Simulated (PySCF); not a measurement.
Compound: ethyldichloroborane, C₂H₅BCl₂.
Bonds: C1–C2, C2–B3, B3–Cl4, B3–Cl5. Hydrogens: H6, H7, H8 on C1; H9, H10 on C2.

Computed, not measured: PySCF, PBE0-D3(BJ)/def2-TZVP geometry optimisation, gas phase.

(1) What internal coordinates does the optimisation give?

## Answers

(1) 
| bond | length (bohr) | order |
| --- | --- | --- |
| C1–C2 | 2.875 | single |
| C2–B3 | 2.941 | single |
| B3–Cl4, B3–Cl5 | 3.309 | single |
| C1–H6, C1–H7, C1–H8 | 2.063 | single |
| C2–H9, C2–H10 | 2.076 | single |

Bonds in one row agree within 0.02 bohr and their mean is given. Orders are formal, as drawn. A selection of angles:
| angle | degrees |
| --- | --- |
| C2–C1–H6 | 111.3 |
| H6–C1–H7 | 107.2 |
| C1–C2–B3 | 117.6 |
| C1–C2–H9 | 110.6 |
| B3–C2–H9 | 105.9 |
| B3–C2–H10 | 107.0 |
| H9–C2–H10 | 103.6 |
| C2–B3–Cl4 | 122.5 |
| C2–B3–Cl5 | 119.9 |
| Cl4–B3–Cl5 | 117.6 |

Torsions: C1–C2–B3–Cl4 4° (synperiplanar). The mirror-image conformer, all signs reversed, is as good.

Of the pairs four or more bonds apart, Cl4···H6 is among the closest relative to their van der Waals radii: 3.05 Å, 104 % of the sum of Bondi's values. B3 (three-coordinate boron) is planar (angles 122.5°, 119.9° and 117.6°, sum 360.0°, 0.00 Å off the plane of its three neighbours).

Point group: near Cs, missed by 0.17 Å at most; the miss may be what the optimiser left on a soft mode. Stationary, but not proved a minimum. The numbers are those of one conformer.

On Arm Neoverse N1, one thread, shared host with 64 logical CPUs at a one-minute load of 45, this took 2.9 min and 0.89 GiB of memory at its peak. These figures are those of the optimisation.
